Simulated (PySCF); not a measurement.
The PySCF input:
```python
from pyscf import gto, scf, dft

mol = gto.M(
    atom='''
C    -1.428612    0.330961    0.086486
S     0.217710   -0.492669   -0.169667
O     1.290266    0.557391    0.224898
H    -1.540656    0.620627    1.130924
H    -2.188464   -0.397162   -0.187455
H    -1.504687    1.214335   -0.546896
''',
    basis='sto-3g',
    charge=-2,
    spin=1,
    verbose=4,
)

mf = dft.ROKS(mol)
mf.xc = 'lda,vwn'
mf.kernel()
```

### Question
What does this run give for the Mulliken (on the basis functions themselves) charges in atom order?

### Answer

```json
{
  "Mulliken (on the basis functions themselves) charges in atom order": "C1 -0.42, S2 -0.45, O3 -0.82, H4 -0.10, H5 -0.11, H6 -0.10"
}
```

This gas-phase dianion isn't bound at this level: its highest occupied level lies at +0.92 hartree. Only the small basis keeps the extra electrons on the molecule, so the charges show where STO-3G puts them, not those of a stable species.

These values belong to the state on which the SCF converged, which isn't shown to be the lowest.
